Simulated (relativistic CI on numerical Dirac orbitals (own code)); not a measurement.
**Forbidden transitions in Bk27+**

These numbers are calculated, not measured: Dirac-Coulomb-Breit CI, separate exchange-only KLI orbitals for each configuration, model QED (radiative potential, 1s self-energy scaled to tabulated hydrogen-like ionisation energies), unscaled Slater integrals (own radial code, finite nucleus).

Configurations in the expansion (outside the closed core [Kr] 4d10 4f14): 5s2 5p6 5d2, 5s2 5p6 5d 5f, 5s2 5p5 5d3, 5s2 5p6 5d 6s, 5s2 5p6 5d 5g, 5s 5p6 5d3, 5s2 5p5 5d2 5f, 5s2 5p6 5d 6p, 5s2 5p6 5f 6s, 5s2 5p5 5d2 5g, 5s 5p6 5d2 5f, 5s2 5p6 5f2, 5s2 5p5 5f3, 5s2 5p6 6s2, 5s2 5p5 5f 6s2. Double excitations out of closed p, d and f shells are left out; levels of such configurations are missing from the list, as are those of other unlisted configurations, and high levels can miss mixing partners. These lack a partner that the ground configuration has and come out too high: 5s2 5p5 5d2 5g, 5s 5p6 5d2 5f.

| λ vac (nm) | Lower | Upper | Type | A (s⁻¹) | gf | Branching (%) |
| --- | --- | --- | --- | --- | --- | --- |
| 6.7976 | 5s2 5p6 5d2 3F_3 [3] | 5s2 5p6 5d 6s 1D_2 [104] | E2 | 1.43e+07 | 4.95e-05 | 10.4 |
| 6.8410 | 5s2 5p6 5d2 3F_3 [3] | 5s2 5p6 5d 6s 3D_3 [103] | E2 | 1.73e+07 | 8.48e-05 | 16.1 |
| 6.8575 | 5s2 5p6 5d2 3F_2 [1] | 5s2 5p6 5d 6s 3D_2 [90] | E2 | 3.61e+07 | 1.27e-04 | 31.9 |
| 6.8820 | 5s2 5p6 5d2 3F_2 [1] | 5s2 5p6 5d 6s 3D_1 [89] | E2 | 3.30e+07 | 7.03e-05 | 34.6 |
| 6.8937 | 5s2 5p6 5d2 3P_2 [4] | 5s2 5p6 5d 6s 1D_2 [104] | E2 | 7.27e+06 | 2.59e-05 | 5.3 |
| 6.9290 | 5s2 5p6 5d2 1G_4 [6] | 5s2 5p6 5d 6s 1D_2 [104] | E2 | 2.72e+07 | 9.77e-05 | 19.7 |
| 6.9383 | 5s2 5p6 5d2 3P_2 [4] | 5s2 5p6 5d 6s 3D_3 [103] | E2 | 1.43e+07 | 7.24e-05 | 13.4 |
| 6.9717 | 5s2 5p6 5d2 3P_1 [5] | 5s2 5p6 5d 6s 3D_3 [103] | E2 | 1.03e+07 | 5.24e-05 | 9.6 |
| 6.9740 | 5s2 5p6 5d2 1G_4 [6] | 5s2 5p6 5d 6s 3D_3 [103] | E2 | 1.85e+07 | 9.45e-05 | 17.3 |
| 7.0779 | 5s2 5p6 5d2 3P_0 [2] | 5s2 5p6 5d 6s 3D_2 [90] | E2 | 9.52e+06 | 3.57e-05 | 8.4 |
| 7.4752 | 5s2 5p6 5d2 3F_3 [3] | 5s2 5p6 5d 6s 3D_2 [90] | E2 | 1.94e+07 | 8.14e-05 | 17.1 |
| 7.4992 | 5s2 5p6 5d2 3F_4 [7] | 5s2 5p6 5d 6s 1D_2 [104] | E2 | 3.23e+07 | 1.36e-04 | 23.5 |
| 7.5043 | 5s2 5p6 5d2 3F_3 [3] | 5s2 5p6 5d 6s 3D_1 [89] | E2 | 1.96e+07 | 4.97e-05 | 20.5 |
| 7.5519 | 5s2 5p6 5d2 3F_4 [7] | 5s2 5p6 5d 6s 3D_3 [103] | E2 | 3.00e+07 | 1.79e-04 | 28.0 |
| 7.5865 | 5s2 5p6 5d2 3P_2 [8] | 5s2 5p6 5d 6s 1D_2 [104] | E2 | 3.01e+07 | 1.30e-04 | 21.9 |
| 7.5915 | 5s2 5p6 5d2 3P_2 [4] | 5s2 5p6 5d 6s 3D_2 [90] | E2 | 7.04e+06 | 3.04e-05 | 6.2 |
| 7.6215 | 5s2 5p6 5d2 3P_2 [4] | 5s2 5p6 5d 6s 3D_1 [89] | E2 | 1.95e+07 | 5.09e-05 | 20.4 |
| 7.6342 | 5s2 5p6 5d2 1G_4 [6] | 5s2 5p6 5d 6s 3D_2 [90] | E2 | 3.19e+07 | 1.39e-04 | 28.2 |
| 7.6405 | 5s2 5p6 5d2 3P_2 [8] | 5s2 5p6 5d 6s 3D_3 [103] | E2 | 5.85e+06 | 3.58e-05 | 5.5 |
| 7.6619 | 5s2 5p6 5d2 3P_1 [5] | 5s2 5p6 5d 6s 3D_1 [89] | E2 | 1.69e+07 | 4.46e-05 | 17.7 |

Terms are leading LS components. Brackets give the number of a level in order of energy, since labels repeat. The list gives strong lines, with weight on those to low levels, among the lowest 200 of 1637 levels, so that lines to higher ones, which can be the strongest, are missing. Levels whose partners in the same complex of configurations lie outside the list can be far off, and so can their lines. Rates are taken at the computed energies, electric ones in the length gauge.

At this charge energies of transitions that change n are usually good to better than 1 %, and those within a shell (Δn = 0) to a few per cent. Terms inside the open d or f shell come out 10 to 20 % too wide with unscaled integrals.

LS names give the leading component of a level, which can be under half, so a name can repeat, a term be missing and a line seem to break the LS rules.

The run behind this took 1.6 s of wall time on one thread of Arm Neoverse V2. The host was shared with other jobs.
